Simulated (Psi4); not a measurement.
CrF$_{2}$O$_{2}$, singlet, geometry from GFN2-xTB (such geometries of metal compounds can be far from the true shape).

Psi4 was given this input:
```
memory 2 GB

molecule {
0 1
Cr    0.05209847   -0.00918190    0.01711959
O     1.23511899   -0.33445517   -0.92728600
O     0.50205912    0.02829272    1.49812372
F    -0.56708148    1.48699299   -0.39379254
F    -1.11600608   -1.19036352   -0.15927100
}

set {
  basis pcseg-1
}

energy('b3lyp')
print_variables()
```

Question: What does this run give for the nuclear repulsion energy, number of basis functions, total energy, dipole moment?

Answer: 
```
Item                                Result
-------------------------  ---------------
nuclear repulsion energy       355.1728 Eh
number of basis functions               87
total energy               -1394.506560 Ha
dipole moment                       0.19 D
```
